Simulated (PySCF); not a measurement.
Compound: C4H2F3OP.
Structure used (GFN2-xTB), in Å, numbered top down from 1:
```
atom  x, y, z in Å
F1    -1.9885   -0.9204    1.1038
C2    -1.6102   -0.1640    0.0620
F3    -2.2505    1.0051    0.1774
F4    -2.0905   -0.7646   -1.0379
C5    -0.1262    0.0310    0.0062
C6     0.5639    1.2019    0.0532
P7     2.3021    0.8996   -0.0491
C8     1.9153   -0.7662   -0.1443
O9     0.6167   -1.0740   -0.1042
H10    0.0962    2.1643    0.1408
H11    2.5772   -1.6099   -0.2339
```

Method used: PySCF, TDDFT B3LYP/def2-SVPD, vertical, gas phase, core orbitals frozen in the response.

Problem. What does the calculation give for the low-lying excited states?

Solution. 

| state | E (eV) | ν̃ (cm⁻¹) | f | symmetry | main configurations (H = HOMO, L = LUMO) |
| --- | --- | --- | --- | --- | --- |
| S1 | 5.42 | 43720 | 0.098 | A′ | H→L (87%) |
| S2 | 5.64 | 45470 | 0.0079 | A′ | H→L+1 (49%), H-1→L (44%) |
| S3 | 5.75 | 46370 | 0.0076 | A″ | H-2→L (97%) |
| S4 | 6.37 | 51400 | 0.0004 | – | H→L+2 (94%) |
| S5 | 6.60 | 53260 | 0.308 | A′ | H-1→L (46%), H→L+1 (35%), H-1→L+1 (12%) |
| S6 | 6.74 | 54380 | 0.0001 | – | H-2→L+1 (55%), H→L+3 (41%) |
| S7 | 6.89 | 55580 | 0.035 | A″ | H→L+3 (55%), H-2→L+1 (41%) |
| S8 | 7.34 | 59180 | 0.129 | A′ | H-1→L+1 (70%), H-2→L+2 (15%) |

Triplets, Tamm–Dancoff:

| state | E (eV) | λ (nm) | main configurations (H = HOMO, L = LUMO) |
| --- | --- | --- | --- |
| T1 | 3.33 | 372.6 | H→L (96%) |
| T2 | 4.59 | 270.1 | H→L+1 (59%), H-1→L (28%), H-1→L+1 (12%) |
| T3 | 4.97 | 249.3 | H-2→L (88%), H-2→L+1 (9%) |

The lowest singlet comes at 229 nm (523 kJ/mol) in the ultraviolet; it is of moderate strength; its leading configuration is HOMO→LUMO (87%). The strongest level in the table is S5 at 6.60 eV (188 nm, f = 0.308). Löwdin shares by element: HOMO carbon 49% or more, phosphorus 28%, oxygen 9%; LUMO carbon 38% or more, phosphorus 28%, oxygen 18% (atoms not listed hold the other 16%). The listed states span 1.92 eV, and the widest gap between neighbours is 0.62 eV (S3 to S4). Of the 8 states listed, 4 reach f = 0.01 and 2 stay under 0.0005. Weighted by f, the mean energy of these states is 6.56 eV. Symmetry labels in Cs follow from the direction of the transition dipole and are given only for states with f of 0.002 or more. The window holds the lowest 8 singlets.

Timing: the TDDFT B3LYP/def2-SVPD run behind this (11 atoms in its input) needed 56 s (wall time) on one thread (processor not recorded).
